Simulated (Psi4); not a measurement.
Input for Psi4:
```
memory 2 GB

molecule mol {
0 1
  Cl   -0.000000   -0.000000   -0.070946
  H     0.000000    0.000000    1.206076
}

set basis def2-sv(p)
set reference rhf
set freeze_core true

energy('mp2')
print_variables()
```

Question: What is the computed nuclear repulsion energy (MP2/def2-SV(P) (Psi4 1.11))?

Answer: 7.0445 Eh

Question: Predict the number of basis functions from MP2/def2-SV(P).

Answer: 20
